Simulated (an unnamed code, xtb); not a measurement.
## Two structures of C2H6ClLiSi

We compare a, a singlet given by its coordinates, with b, a singlet given by its coordinates. Both are isolated molecules in the gas phase, relaxed with B3LYP-D3(BJ)/def2-SVP.

a (Å):

```xyz
11

C     1.0113    2.1638   -0.9993
C     1.4559   -0.7197   -0.3602
Cl   -1.6716    0.3101   -0.5178
Li   -1.4765    0.8115    1.6089
Si    0.5242    0.8229    0.2687
H     0.9514    1.7953   -2.0369
H     0.3853    3.0651   -0.9074
H     2.0572    2.4657   -0.8081
H     1.1110   -1.6404    0.1356
H     2.5301   -0.6008   -0.1286
H     1.3586   -0.8472   -1.4512
```

Close contacts (Å): C1–Si5 1.91, C2–Si5 1.91, Cl3–Li4 2.19, Cl3–Si5 2.39, Li4–Si5 2.41, C1–H6 1.10, C1–H7 1.10, C1–H8 1.11, C2–H9 1.10, C2–H10 1.11, C2–H11 1.10.

b (Å):

```yaml
atoms:
  - { symbol: C, position_ang: [-0.0700, 1.5362, -1.6352] }
  - { symbol: C, position_ang: [1.8941, -0.4268, -0.0903] }
  - { symbol: Cl, position_ang: [-0.6807, 0.7301, 1.4381] }
  - { symbol: Li, position_ang: [-1.7415, 1.2434, -0.4753] }
  - { symbol: Si, position_ang: [0.9157, 1.1702, -0.1901] }
  - { symbol: H, position_ang: [0.0048, 2.5685, -2.0082] }
  - { symbol: H, position_ang: [0.0201, 0.8046, -2.4527] }
  - { symbol: H, position_ang: [1.6002, 2.2925, 0.5107] }
  - { symbol: H, position_ang: [2.8155, -0.3349, -0.6891] }
  - { symbol: H, position_ang: [1.3036, -1.2616, -0.4998] }
  - { symbol: H, position_ang: [2.1705, -0.6716, 0.9464] }
```

Close contacts (Å): C1–Li4 2.06, C1–Si5 1.79, C2–Si5 1.88, Cl3–Li4 2.25, Cl3–Si5 2.32, Li4–Si5 2.67, C1–H6 1.10, C1–H7 1.10, C2–H9 1.10, C2–H10 1.10, C2–H11 1.10, Si5–H8 1.49.

Estimate E(b) − E(a) at the level CCSD(T)/def2-SVP + ΔMP2/def2-TZVPP.

Not settled: CCSD(T)/def2-SVP + ΔMP2/def2-TZVPP gives E(b) − E(a) = −3.5 kcal/mol, but this leans on the basis-set step: CCSD(T) alone gives −0.9 kcal/mol.

The same difference at several levels:

```tsv
level	geometry	E(b) − E(a) (kcal/mol)	departure from the last row (kcal/mol)	job, with rough time for the two
B3LYP-D3(BJ)/def2-SVP	B3LYP-D3(BJ)/def2-SVP	−2.0	+1.5	optimisation, 47 s
HF/def2-SVP	B3LYP-D3(BJ)/def2-SVP	−0.8	+2.8	part of the CCSD(T) run
MP2/def2-SVP	B3LYP-D3(BJ)/def2-SVP	−2.9	+0.6	part of the CCSD(T) run
CCSD(T)/def2-SVP	B3LYP-D3(BJ)/def2-SVP	−0.9	+2.7	single point
CCSD(T)/def2-SVP + ΔMP2/def2-TZVPP	B3LYP-D3(BJ)/def2-SVP	−3.5		single point, 24 s
```

The largest departure from CCSD(T)/def2-SVP + ΔMP2/def2-TZVPP is that of HF/def2-SVP, 2.8 kcal/mol. Levels run at GFN2-xTB geometries aren't shown. The last row adds to CCSD(T) the change of the MP2 difference between the two basis sets, here −2.7 kcal/mol.

With harmonic frequencies from B3LYP-D3(BJ)/def2-SVP (ideal gas, rigid rotor, one conformer each, 200 K, 1 atm): the zero-point term adds −1.7 kcal/mol; ΔH is −5.5 and ΔG −5.0 kcal/mol.

The correlated steps freeze 12 core orbitals; the last core shell of Li is correlated, in a basis made for valence electrons. Mirror images aren't counted in ΔG. Programs: unnamed code; the last row on 2 threads of Arm Neoverse V1 on a shared host.

Time and hardware: 12 timed runs behind this (inputs of 11 atoms), on 2 threads of Arm Neoverse V1. The machines were shared, so the times are rough. The unnamed code was a development build.
